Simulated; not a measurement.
Reactions of C3H6FNO2Si (`CO[Si](F)(C#N)OC`).

Isolated molecules relaxed with PBE0-D4/def2-TZVP; ΔE leaves out vibrations. CBS: MP2 limit from def2 TZ/QZ plus the TZ coupled-cluster correction, frozen cores. This one scheme is used for every species. DFT in def2-TZVPP. One conformer a species, not always the lowest.

```csv
reaction,CCSD(T)/CBS(def2) (kcal/mol)
`CO[Si](F)(C#N)OC` + `[SiH3]S` → `N#CS[SiH3]` + `CO[SiH](F)OC`,19.1
`CO[Si](F)(C#N)OC` + `C=N` → `C=NC#N` + `CO[SiH](F)OC`,?
`CO[Si](F)(C#N)OC` + H₂ → `CO[SiH](F)C#N` + CH₃OH,24.4
`CO[Si](F)(C#N)OC` → `CO[SiH](F)C#N` + `C=O`,54.3
```

(1) Fill in the missing values. (Estimate.)

Largest T1 diagnostic: 0.016, for `C=NC#N`.

Answers

(1) The program gave: `CO[Si](F)(C#N)OC` + `C=N` → `C=NC#N` + `CO[SiH](F)OC`: +21.2 kcal/mol.

Wall-clock times of runs on species here: PBE0-D4/def2-TZVP vibrational analysis (8 runs), 0.15 s to 2.8 min each. They ran on 2 to 4 threads of various Arm Neoverse and Intel Xeon processors (where recorded). Some shared hosts; development build.
